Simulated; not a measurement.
The rutherfordium ion Rf2+, 102 electrons, occupied as [Rn] 5f14 7s2. All-electron calculation, scalar-relativistic Kohn-Sham, PBE, spin-unpolarised, spherical densities, point nucleus; hard spherical wall at 8 bohr. Program: a radial shooting solver on a logarithmic mesh with Libxc functionals.

Unscreened Slater integrals over Kohn-Sham orbitals (hartree). Empty in this configuration: 6d.

| integral | value |
|---|---|
| F0(7s,7s) | 0.31933 |
| F0(7s,5f) | 0.40358 |
| G3(7s,5f) | 0.021203 |
| F0(7s,6p) | 0.38531 |
| G1(7s,6p) | 0.046163 |
| F0(7s,6s) | 0.39644 |
| G0(7s,6s) | 0.016939 |
| F0(7s,6d) | 0.34990 |
| G2(7s,6d) | 0.13793 |
| F0(5f,5f) | 0.97134 |
| F2(5f,5f) | 0.48452 |
| F4(5f,5f) | 0.31799 |
| F6(5f,5f) | 0.23422 |
| F0(5f,6p) | 0.72252 |
| F2(5f,6p) | 0.30287 |
| G2(5f,6p) | 0.17748 |
| G4(5f,6p) | 0.13397 |
| F0(5f,6s) | 0.85459 |
| G3(5f,6s) | 0.25095 |
| F0(5f,6d) | 0.50868 |
| F2(5f,6d) | 0.14821 |
| F4(5f,6d) | 0.074220 |
| G1(5f,6d) | 0.067127 |
| G3(5f,6d) | 0.053420 |
| G5(5f,6d) | 0.041109 |
| F0(6p,6p) | 0.62471 |
| F2(6p,6p) | 0.34195 |
| F0(6p,6s) | 0.68944 |
| G1(6p,6s) | 0.41173 |
| F0(6p,6d) | 0.47643 |
| F2(6p,6d) | 0.22282 |
| G1(6p,6d) | 0.24141 |
| G3(6p,6d) | 0.15091 |
| F0(6s,6s) | 0.79131 |
| F0(6s,6d) | 0.49857 |
| G2(6s,6d) | 0.10726 |
| F0(6d,6d) | 0.40510 |
| F2(6d,6d) | 0.21423 |
| F4(6d,6d) | 0.14198 |

Run time: the calculation behind this took 0.2 s on one thread (processor not recorded).
